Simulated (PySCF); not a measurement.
AgF, charge -1, doublet, at a GFN2-xTB geometry (such geometries of metal compounds can be far from the true shape) (the multiplicity is a formal guess) (core potentials on Ag).

Here is a job for PySCF.
```python
from pyscf import gto, scf, dft

mol = gto.M(
    atom='''
Ag   -0.000000   -0.000000   -0.381617
F     0.000000    0.000000    1.992890
''',
    basis='def2-sv(p)',
    ecp={'Ag': 'def2-sv(p)'},
    charge=-1,
    spin=1,
    verbose=4,
)

mf = dft.UKS(mol)
mf.xc = 'mn15'
mf.kernel()
```

What Mulliken (on the basis functions themselves) charges in atom order does MN15/def2-SV(P) run with PySCF give?

Ag1 -0.42, F2 -0.58

Estimate the total energy that MN15/def2-SV(P) returns for this input.

-6703.3581 eV

Estimate the HOMO energy that MN15/def2-SV(P) returns for this input.

-0.20 eV

What is the computed nuclear repulsion energy (MN15/def2-SV(P))?

38.1087 Eh

These values belong to the state on which the SCF converged, which isn't shown to be the lowest.
